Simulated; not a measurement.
F₅OSi₂, charge +1, singlet, at a GFN2-xTB geometry (a state made from the parent by changing its charge); SVWN5/3-21G.

This input is right and runs as meant.

Input for the program:
Input:
```yaml
crystal:
  periodic: [false, false, false]
  atoms:
    - {symbol: F, position_ang: [2.52606078, -1.37086300, 0.02894850]}
    - {symbol: Si, position_ang: [1.70176442, -0.09884788, -0.25710562]}
    - {symbol: F, position_ang: [2.52661788, 1.08525068, -0.80212720]}
    - {symbol: O, position_ang: [0.18977951, -0.01893190, -0.02059400]}
    - {symbol: Si, position_ang: [-1.49023487, 0.08533980, 0.22694552]}
    - {symbol: F, position_ang: [-1.61934745, 1.12209187, 1.37565605]}
    - {symbol: F, position_ang: [-1.90269883, -1.36080255, 0.61210987]}
    - {symbol: F, position_ang: [-2.02837124, 0.56216390, -1.14936577]}
basis:
  gaussian:
    orbitals: 3-21G.json
hamiltonian:
  xc: {name: SVWN5}
total_charge: 1
```
The basis file holds 3-21G in the JSON format of the Basis Set Exchange.

It converges to -1141.26706 Eh.

Edit:
```diff
 total_charge: 1
+magnetization: {spin_polarized: true, initial_magnetization: 1}
```

Q: What happens when this is run?

A: initial_magnetization was given the multiplicity, not the unpaired electrons. The program stops before any SCF cycle: `Error: a molecule whose nuclei and cores have a total charge of 81 cannot have a net charge of 1 together with 1 unpaired electrons`.

Edit:
```diff
 total_charge: 1
+scf:
+  occupations: {method: fixed}
```

Q: Predict the outcome of the edited job.

A: A plane-wave key was typed in a Gaussian-basis run. The program stops before any SCF cycle: `Error: invalid value for 'basis.gaussian': such a run doesn't read scf.occupations; remove what it names`.

Edit:
```diff
   xc: {name: SVWN5}
-total_charge: 1
+total_charge: 1.5
```

Q: Predict the outcome of the edited job.

A: The charge isn't a whole number. The program stops before any SCF cycle: `Error: invalid value for 'total_charge': a molecule in open space takes a whole number`.

Edit:
```diff
   atoms:
-    - {symbol: F, position_ang: [2.52606078, -1.37086300, 0.02894850]}
+    - {symbol: F, position_ang: [1.94905333, -0.48045242, -0.17128938]}
```

Q: Predict the outcome of the edited job.

A: Two atoms were placed far too close. The run ends without an error, but with the wrong result: -1124.19707 Eh against -1141.26706 Eh for the correct input (17.07 Eh).
